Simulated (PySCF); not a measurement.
Geometry:
```tsv
atom	x (Å)	y (Å)	z (Å)
Pt1	0.035	-0.009	-0.682
C2	-0.020	-0.005	1.540
H3	-1.055	0.076	1.907
H4	0.553	0.843	1.946
H5	0.413	-0.933	1.946
C6	1.935	-0.013	-0.988
O7	3.089	-0.013	-1.100
C8	-0.914	1.620	-1.061
O9	-1.506	2.605	-1.212
C10	-0.918	-1.637	-1.056
O11	-1.513	-2.620	-1.208
```

Total charge -1.

Geometry: PBE0-D3(BJ)/def2-SVP; GIAO absolute shieldings from PySCF 2.14.0 with density-fitted response routines, gas phase, scalar relativity only through the core potential, averaged over equivalent atoms.

At KT2/pcSseg-1 (def2-TZVP on Pt) (174 basis functions, 45 s wall time on 1 thread of an AMD EPYC 7R43 64-Core, shared host):
| atoms | σ (ppm) |
| --- | --- |
| C6/C8/C10 | -17.3 |
| C2 | 208.0 |
| H3/H4/H5 | 31.48 |
| O7/O9/O11 | -58.8 |

**Question.** What do these become at PBE0/pcSseg-1 (def2-TZVP on Pt)?

**Answer.** 
| atoms | σ at PBE0/pcSseg-1 (def2-TZVP on Pt) | change |
| --- | --- | --- |
| C6/C8/C10 | -37.8 | -20.5 |
| C2 | 213.1 | +5.1 |
| H3/H4/H5 | 31.73 | +0.25 |
| O7/O9/O11 | -72.3 | -13.5 |

The largest change is at C6/C8/C10 (carbon bonded to O, Pt). Cost: 174 basis functions, 41 s wall time on 1 thread of an AMD EPYC 7R43 64-Core, shared host.

Pt is described by an effective core potential, so it has no shielding of its own here; spin–orbit effects on the atoms bonded to it, which can be large, are absent, and the values of these neighbours are rough.
